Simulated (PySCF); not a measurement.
**Radial density of Ds(70+) (darmstadtium, charge +70)**

UHF, [Kr] 4d4, high-spin 5D determinant. All numbers are calculated (PySCF 2.14, scalar relativity by spin-free X2C-1e, in an uncontracted even-tempered set (17 s from 13 bohr⁻², ratio 2.5; 14 p from 17 bohr⁻², ratio 2.5; 8 d from 17 bohr⁻², ratio 2.5; 4 f from 70 bohr⁻², ratio 2.7; 3 g from 100 bohr⁻², ratio 2.7)).

```tsv
r (bohr)	4πr²ρ (e/bohr)	4πr²(ρα − ρβ)
0.0149	150.9	0.1082
0.0251	216.4	0.9361
0.0422	199.1	4.9484
0.0710	184.7	9.6506
0.119	163.2	0.1812
0.201	80.36	18.6675
0.338	25.20	8.5786
0.568	0.1902	0.0937
```

Densities and radii are taken from the X2C orbitals without a picture-change correction, which distorts them close to the nucleus.

Spin-orbit coupling is strong in this species (close to jj coupling), so the high-spin LS determinant is a model state, not a physical level.

Time and hardware: the PySCF run behind this took 29 s on one thread of Arm Neoverse N1. The host was shared with other jobs. Work shared with other runs, such as the integrals, isn't counted.
